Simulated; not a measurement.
`[Cl][Al]1[CH2]C[SiH2]1`. Charge 0, multiplicity 1.

Z-matrix (Å, degrees):
```
C
Al 1 1.967
C 1 1.555 2 95.3
H 1 1.097 2 108.1 3 113.3
H 1 1.091 2 121.9 3 -122.6
Cl 2 2.101 1 134.0 3 158.3
Si 2 2.411 1 78.9 3 -17.1
H 3 1.094 1 112.9 2 147.2
H 3 1.095 1 109.9 2 -93.4
H 7 1.492 2 115.7 1 -92.2
H 7 1.490 2 128.4 1 123.3
```

Problem. List the harmonic frequencies (cm⁻¹, unscaled) at PBE0-D4/def2-TZVP. (Best estimate.)

Solution. Computed: 73, 130, 158, 281, 338, 401, 499, 535, 597, 642, 685, 703, 784, 933, 948, 988, 1040, 1168, 1237, 1422, 1436, 2189, 2207, 3040, 3046, 3098, 3118.

Problem. Is this a minimum?

Solution. Yes, all 27 modes are real.

Problem. Give the ideal-gas thermochemistry at 298.15 K and 1 bar (rigid rotor, harmonic oscillator; point group C1, symmetry number 1).

Solution. Zero-point energy 189.6 kJ/mol; H(298) − E = 211.2 kJ/mol; entropy 356.8 J/(mol·K), of which translation 168.6, rotation 118.2, vibration 70.0; G(298) − E = 104.9 kJ/mol. Modes under 100 cm⁻¹ are hindered rotations or soft bends, so the harmonic entropy is rough.

Problem. Rotational constants (cm⁻¹)?

Solution. 0.1738, 0.04189, 0.03493.

Wall-clock times of runs on this molecule (11 atoms): PBE0-D4/def2-TZVP relaxation, 15 s; PBE0-D4/def2-TZVP vibrational analysis, 1.9 min. They ran on 4 threads of Intel Xeon 6975P-C. The hosts were shared, so the times are rough. The program was a development build.
